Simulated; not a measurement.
Values are calculated unless marked as measured or tabulated.
Species: the plutonium ion Pu74+. Configuration: [Ar] 3d2.

Level of theory: Dirac Kohn-Sham, LB94 model potential, spin-unpolarised, spherical densities, finite nucleus; open shells fill j = l - 1/2 first; Fermi nuclear charge, rms radius 5.8948 fm (a radial shooting solver on a logarithmic mesh with Libxc functionals).

Energy parts (hartree):
kinetic: 30035.6613
electron-nucleus: -55337.3347
Hartree: 2365.7216
(The LB94 potential has no energy functional, so no total or exchange-correlation energy is given.)

Orbitals (lengths in bohr, moments of r in powers of bohr):
| orbital | occ. | eigenvalue (hartree) | <r^2> | small-component weight |
|---|---|---|---|---|
| 1s1/2 | 2 | -4722.075 | 0.0002458 | 1.34e-01 |
| 2s1/2 | 2 | -1071.333 | 0.003557 | 3.21e-02 |
| 2p1/2 | 2 | -1045.133 | 0.002431 | 3.22e-02 |
| 2p3/2 | 4 | -885.5472 | 0.003552 | 2.71e-02 |
| 3s1/2 | 2 | -415.1180 | 0.02121 | 1.21e-02 |
| 3p1/2 | 2 | -404.6947 | 0.01873 | 1.21e-02 |
| 3p3/2 | 4 | -363.0913 | 0.02360 | 1.07e-02 |
| 3d3/2 | 2 | -348.8753 | 0.01707 | 1.05e-02 |
| 3d5/2 | 0 | -340.0056 | 0.01832 | 1.02e-02 |
| 4s1/2 | 0 | -217.3524 | 0.07562 | 6.18e-03 |
| 4p1/2 | 0 | -212.8987 | 0.07191 | 6.13e-03 |
| 4p3/2 | 0 | -196.7198 | 0.08469 | 5.62e-03 |

The highest occupied level is 3d3/2 at -9493.4 eV. For comparison, the ionisation energy in NIST's Atomic Spectra Database is 9520 eV (theoretical). In exact Kohn-Sham theory the highest level is minus the ionisation energy; the functional's error, spin-orbit coupling or QED terms that a run lacks, the filling of open shells and the uncertainty of a tabulated value can all part the two. The electron density at the nucleus is 7.2e+06 e/bohr^3.

Beside tabulated values, note that spin-unpolarised runs miss the spin-polarisation part of the exchange energy of open shells.

Run time: the calculation behind this took 0.08 s of wall time on one thread (processor not recorded).
